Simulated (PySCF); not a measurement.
## Nuclear quadrupole coupling in Br3Si(SH)

Species: Br3Si(SH), Br3HSSi.
Geometry (PBE0-D3(BJ)/def2-TZVP, Å), atoms numbered from 1 in this order:
```xyz
6
Br3HSSi angstrom
S      0.9426    0.5890   -1.3990
Si    -0.3098   -0.2320    0.0851
Br    -1.4194    1.3151    1.1935
Br    -1.7224   -1.5308   -0.9850
Br     0.8319   -1.4089    1.5587
H      1.6978    1.2460   -0.4992
```

Field gradients from the PBE0/pcSseg-2 density (PySCF, non-relativistic), principal values in atomic units, ordered |Vxx| ≤ |Vyy| ≤ |Vzz|:

| atom | Vxx | Vyy | Vzz |
| --- | --- | --- | --- |
| S1 | 0.3759 | 1.7688 | -2.1448 |
| Br3 | -2.2700 | -2.5466 | 4.8166 |
| Br4 | -2.3800 | -2.4678 | 4.8478 |
| Br5 | -2.2566 | -2.5656 | 4.8222 |

Find the asymmetry η = (Vxx − Vyy)/Vzz and the couplings χ = eQV/h (234.96 MHz × Q in barn × V in au), with Q(33S) = −0.0678 b, Q(79Br) = 0.313 b.

| atom | environment | nucleus | η | χzz (MHz) | χxx (MHz) | χyy (MHz) |
| --- | --- | --- | --- | --- | --- | --- |
| S1 | sulfur bonded to Si and H | 33S | 0.65 | 34.17 | -5.99 | -28.18 |
| Br3 | bromine bonded to Si | 79Br | 0.06 | 354.2 | -166.9 | -187.3 |
| Br4 | bromine bonded to Si | 79Br | 0.02 | 356.5 | -175.0 | -181.5 |
| Br5 | bromine bonded to Si | 79Br | 0.06 | 354.6 | -166.0 | -188.7 |

The gradient is axial or nearly so (η below 0.05) at Br4. 

What is Vzz at S1 in SI units (1 au = 9.71736 × 10²¹ V/m²)?

-2.1448 au = -20.842 × 10²¹ V/m².

And the gradient at the other heavy atoms, for which no coupling is worked out here?

```json
{"atom": "Si2", "environment": "four-coordinate silicon", "Vzz (au)": "-0.233", "η": "0.06"}
```

Isolated species at its PBE0-D3(BJ)/def2-TZVP geometry, gas phase. The calculation is non-relativistic, for bromine too.

Timing: the PBE0/pcSseg-2 NMR shielding run behind this (6 atoms in its input) took 1.8 min (wall time) on one thread of Arm Neoverse N1, with a peak memory of 1.2 GiB. The host was shared with other jobs, which can slow a run.
